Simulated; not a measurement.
Reactions of `[NH2][Y]([NH2])[Cl]`.

Gas-phase electronic energies from the program, PBE0-D4/def2-TZVP geometries. CCSD(T)/CBS is the MP2 limit (def2-TZVPP, def2-QZVPP) plus CCSD(T) − MP2 in def2-TZVPP, frozen cores. This one scheme is used for every species. Functionals use def2-TZVPP. B3LYP here is the variant with VWN-RPA as its local correlation; programs differ in this. def2 core potentials past Kr. For Br, Y outer-core shells are correlated without core-valence functions, which leaves a few kJ/mol of doubt a bond. Scalar relativity is left out up to krypton. One conformer a species, not always the lowest.

```csv
reaction,RPA@PBE/def2-TZVPP (kcal/mol),B3LYP-D4 (kcal/mol),PBE0-D4 (kcal/mol),B97M-V (kcal/mol)
`[NH2][Y]([NH2])[Cl]` + CH₃OH → `C[O][Y]([NH2])[NH2]` + HCl,13.2,15.0,16.6,16.3
`[NH2][Y]([NH2])[Cl]` + H–F → `[NH2][Y]([F])[Cl]` + NH₃,-29.5,-32.8,-31.7,-34.3
`[NH2][Y]([NH2])[Cl]` + H–F → `[NH2][Y]([NH2])[F]` + HCl,1.6,0.6,2.4,1.1
`[NH2][Y]([NH2])[Cl]` + CH₄ → `[CH3][Y]([NH2])[NH2]` + HCl,62.0,65.7,64.8,66.6
`[NH2][Y]([NH2])[Cl]` + `C=C(O)Br` → `[NH2][Y]([NH2])[OH]` + `C=C(Cl)Br`,16.0,17.5,19.4,20.1
`[NH2][Y]([NH2])[Cl]` + NH₃ → `[NH2][Y]([NH2])[NH2]` + HCl,33.0,35.3,36.0,37.1
`[NH2][Y]([NH2])[Cl]` + H₂O → `[NH2][Y]([NH2])[OH]` + HCl,14.4,15.8,17.5,17.1
`[NH2][Y]([NH2])[Cl]` + CH₃OH → `C[O][Y]([NH2])[Cl]` + NH₃,-19.9,-20.5,-19.5,-20.9
`[NH2][Y]([NH2])[Cl]` + HCl → `[NH2][Y]([Cl])[Cl]` + NH₃,-29.9,-32.0,-32.6,-33.8
```

(1) Give the CCSD(T)/CBS values in the same order. (An estimate is asked.)

Largest T1 diagnostic: 0.013, for `[NH2][Y]([NH2])[F]`.

## Answers

(1) The program gave: 15.3, -31.0, 2.7, 64.6, 16.1, 35.3, 16.5, -20.3, -32.4 kcal/mol.

Wall-clock times of runs on species here (2 to 12 atoms): PBE0-D4/def2-TZVPP single point (17 runs), 0.15 to 19 s each on 2 to 4 threads; CCSD(T)/def2-QZVPP single point (6 runs), 0.75 to 87 s each on 2 threads; PBE0-D4/def2-TZVP relaxation (17 runs), 0.65 s to 6.6 min each on 2 to 4 threads; CCSD(T)/def2-TZVPP single point (17 runs), 0.25 s to 13 min each on 2 to 4 threads. They ran on various AMD EPYC and Arm Neoverse processors (where recorded). Some hosts were shared, so the times are rough. The program was a development build.
